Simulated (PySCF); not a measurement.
# Rf⁵⁸⁺: ionisation energy

Rf⁵⁸⁺ [Kr] 4d10 (1S) → Rf⁵⁹⁺ [Kr] 4d9 (2D), as a difference of total energies. Computed with PySCF 2.14 in an even-tempered Gaussian basis (18 s from 8.9 bohr⁻², ratio 2.5; 14 p from 12 bohr⁻², ratio 2.5; 8 d from 12 bohr⁻², ratio 2.5; 4 f from 55 bohr⁻², ratio 2.7; 3 g from 83 bohr⁻², ratio 2.7), with scalar relativity by spin-free X2C-1e. Correlated levels: outer shells: [Ar] 3d10 frozen; virtual orbitals above 40 to 60 times the deepest correlated orbital energy dropped. The calculations carry no spin-orbit coupling.

| method | ionisation energy (eV) |
| --- | --- |
| UHF | 3901.0 |
| LDA | 3900.5 |
| PBE | 3900.5 |
| PBE0 | 3901.3 |
| r2SCAN | 3902.1 |
| MP2 (outer shells) | 3901.5 |
| SCS-MP2 (outer shells) | 3901.4 |

A first-order spin-orbit estimate (lowest level to lowest level, LS coupling) adds -40.618 eV.

Breit and QED terms and the two-electron picture change are absent.

For comparison: 3857 ± 6 eV (theoretical estimate listed by NIST; NIST Atomic Spectra Database, ionization energies).
